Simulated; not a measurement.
Species: the silicon ion Si2+. Configuration: [He] 2s2 2p4 3s2 4s2 (not the ground configuration). Calculated with a radial shooting solver on a logarithmic mesh with Libxc functionals: Dirac Kohn-Sham, LDA (Slater exchange, VWN5 correlation), spin-unpolarised, spherical densities, finite nucleus; open shells fill j = l - 1/2 first; Fermi nuclear charge, rms radius 3.1224 fm.

Normalised radial functions P(r) = r R(r) (large component), r in bohr:

| r | 2p1/2 |
|---|---|
| 0.005994 | 0.0036 |
| 0.006812 | 0.0046 |
| 0.007743 | 0.0059 |
| 0.0088 | 0.0075 |
| 0.01 | 0.0095 |
| 0.01137 | 0.0120 |
| 0.01292 | 0.0153 |
| 0.01468 | 0.0194 |
| 0.01669 | 0.0246 |
| 0.01897 | 0.0311 |
| 0.02156 | 0.0393 |
| 0.0245 | 0.0496 |
| 0.02807 | 0.0633 |
| 0.0319 | 0.0794 |
| 0.03626 | 0.0994 |
| 0.04121 | 0.1238 |
| 0.04684 | 0.1537 |
| 0.05324 | 0.1899 |
| 0.06051 | 0.2333 |
| 0.06877 | 0.2850 |
| 0.07816 | 0.3458 |
| 0.08883 | 0.4164 |
| 0.101 | 0.4971 |
| 0.1147 | 0.5879 |
| 0.1304 | 0.6878 |
| 0.1482 | 0.7952 |
| 0.1685 | 0.9073 |
| 0.1915 | 1.0201 |
| 0.2176 | 1.1283 |
| 0.2473 | 1.2256 |
| 0.2811 | 1.3047 |
| 0.3195 | 1.3582 |
| 0.3631 | 1.3795 |
| 0.4127 | 1.3633 |
| 0.4691 | 1.3074 |
| 0.5331 | 1.2126 |
| 0.6059 | 1.0839 |
| 0.6887 | 0.9300 |
| 0.7827 | 0.7624 |
| 0.8896 | 0.5940 |
| 1.011 | 0.4375 |
| 1.149 | 0.3025 |
| 1.306 | 0.1948 |
| 1.484 | 0.1157 |
| 1.701 | 0.0602 |
| 1.933 | 0.0292 |
| 2.197 | 0.0126 |
| 2.497 | 0.0048 |
| 2.838 | 0.0015 |
| 3.225 | 0.0004 |
| 3.666 | 0.0001 |
| 4.166 | 0.0000 |
| 4.735 | 0.0000 |
| 5.382 | 0.0000 |
| 6.116 | 0.0000 |
| 6.952 | 0.0000 |
| 7.901 | 0.0000 |
| 8.98 | 0.0000 |
| 10.21 | 0.0000 |
| 11.6 | 0.0000 |

2p1/2: eigenvalue -174.36 eV, 0 radial nodes, <r> = 0.491 bohr, 90 % of the charge inside 0.812 bohr.

Cost: the run behind this took 0.07 s (wall time) on one thread (processor not recorded).
